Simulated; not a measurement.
A made-up structure of C2H5BO, singlet:

```
atom    x (Å)    y (Å)    z (Å)
  B1  -0.4912   0.5497  -0.5427
  C2   1.0046   0.3961  -0.1042
  O3   0.6570  -0.7361   0.7238
  C4  -0.7474  -0.6839   0.3877
  H5  -1.1310   1.2652  -1.2487
  H6   1.7313   0.1274  -0.8829
  H7   1.4424   1.2149   0.4829
  H8   1.3016  -0.9603   1.4131
  H9  -1.3757  -0.5213   1.2741
```

It is relaxed with PBE-D4/def2-SVP and then PBE0-D4/def2-TZVP. Atoms count as bonded within 1.22 times the sum of their covalent radii (H–H: 0.88 Å). The end point is not checked to be a true minimum.

Q: Does its bonding change? (A judgement: the text doesn't fix the answer.)

A: By the calculation: No: no bond forms or breaks.

Where it ends: The first stage lowers the energy by 1.31 eV in 9 steps. It ends as C₂H₅BO ([BH]1[CH][OH][CH2]1):
```
9
angstrom
B -0.4970 0.6344 -0.4217
C 1.0699 0.3929 -0.2155
O 0.7440 -0.7556 0.7437
C -0.7626 -0.4159 0.5171
H -1.1262 1.3729 -1.1096
H 1.6671 -0.0583 -1.0088
H 1.6803 1.1139 0.3347
H 1.0129 -0.5056 1.6389
H -1.3967 -1.1271 1.0242
```

Labels in which every atom is bracketed show which atoms are joined, not bond orders.

For scale, one of the runs: PBE0-D4/def2-TZVP relaxation, 154 basis functions, launched by `dft run in.yaml --threads 2 --pin off --events-out ev --progress --plain --max-ram 4352MiB`. Hardware: 2 CPU threads of an Arm Neoverse V1, shared host. Wall time about 22 s.
